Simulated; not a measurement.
Consider the redistribution: `O[SiH](Cl)O[Si](O)(F)F` + `O[SiH](O)C[SiH](O)Cl` → `O[Si@H](Cl)C[Si@H](O)Cl` + `O[SiH](O)O[Si](O)(F)F`.

Computed with an electronic-structure code on PBE0-D4/def2-TZVP structures; ΔE is electronic, products minus reactants. CBS: MP2 limit from def2 TZ/QZ plus the TZ coupled-cluster correction, frozen cores. Functionals use def2-TZVPP. B3LYP here is the variant with VWN-RPA as its local correlation; programs differ in this. One conformer a species, not always the lowest.

Is it downhill or uphill in electronic energy at CCSD(T)/CBS, and by how much? (An estimate is asked.)

Computed: Uphill: ΔE = +5.6 kJ/mol.

What do these levels give: PBE, B3LYP, CCSD/def2-TZVPP, MP2/def2-QZVPP, HF/CBS(def2), CCSD/CBS(def2)? (Best estimate.)

The calculation gave: PBE 5.8, B3LYP 3.5, CCSD/def2-TZVPP 4.9, MP2/def2-QZVPP 5.9, HF/CBS(def2) 0.3, CCSD/CBS(def2) 4.4 kJ/mol.

Largest T1 diagnostic among the species: 0.012.

In def2-TZVPP, CCSD(T) changes the Hartree–Fock value by +5.5 kJ/mol (the triples alone add +1.2 kJ/mol) and MP2 changes it by +5.7 kJ/mol. The D4 term adds +4.2 kJ/mol with B3LYP and +2.3 kJ/mol with PBE0; it sums over pairs of atoms, weighted by their polarisabilities, and B3LYP, whose exchange is more repulsive, gets the larger term.

Wall times of runs on species here (11 to 14 atoms): PBE0-D4/def2-TZVPP single point (4 runs), 3.2 to 11 s each on 2 threads, plus one NVIDIA H100 GPU for 3 of the runs; PBE0-D4/def2-TZVP vibrational analysis, 1.7 min on one NVIDIA H100 GPU, with 2 threads. The processor was AMD EPYC 7R13 (where recorded). Some hosts and some GPUs were shared, so the times are rough. The program was a development build.
